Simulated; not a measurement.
Isolated molecules relaxed with PBE0-D4/def2-TZVP; ΔE leaves out vibrations. CBS: MP2 limit from def2 TZ/QZ plus the TZ coupled-cluster correction, frozen cores. This one scheme is used for every species. Functionals use def2-TZVPP. HSE06 is defined as in plane-wave codes. For Se outer-core shells are correlated without core-valence functions, which leaves a few kJ/mol of doubt a bond. Scalar relativity is left out up to krypton. One conformer a species, not always the lowest.

Reaction (formal exchange of groups at the Se–B bond): `C[Se]B(F)F` + `[F][AlH2]` → `C[Se][AlH][F]` + `FBF`

```csv
level,ΔE (kJ/mol)
LDA (SPW92),-55.5
BLYP-D4,-59.5
HSE06-D4,-63.3
PBE0,-63.2
CCSD(T)/def2-SVP,-59.0
MP2/def2-QZVPP,-67.2
SCS-MP2/def2-QZVPP,-66.4
CCSD/CBS(def2),-67.1
```

Q: What does CCSD(T)/CBS give? (Best estimate.)

A: Computed: -66.4 kJ/mol. The listed levels differ from it by 10.9, 6.9, 3.1, 3.2, 7.4, -0.8, 0.0, -0.7 kJ/mol.

Largest T1 diagnostic among the species: 0.013.

In def2-TZVPP, CCSD(T) changes the Hartree–Fock value by +7.3 kJ/mol (the triples alone add +0.7 kJ/mol) and MP2 changes it by +5.2 kJ/mol. From BLYP to BHLYP (50 % exact exchange), in def2-TZVPP and without D4, ΔE moves by −4.9 kJ/mol.

CCSD(T)/CBS has its own doubt, a few kJ/mol and more with outer-core shells, so smaller differences from it don't rank the levels.

Wall-clock times of runs on species here (4 to 8 atoms): HSE06-D4/def2-TZVPP single point, 0.75 s on 2 threads; PBE0-D4/def2-TZVP vibrational analysis (4 runs), 3 s to 1.8 min each on 2 to 4 threads. They ran on Arm Neoverse V1 or Arm Neoverse V2 (where recorded). Some hosts were shared with other jobs. The program was a development build.
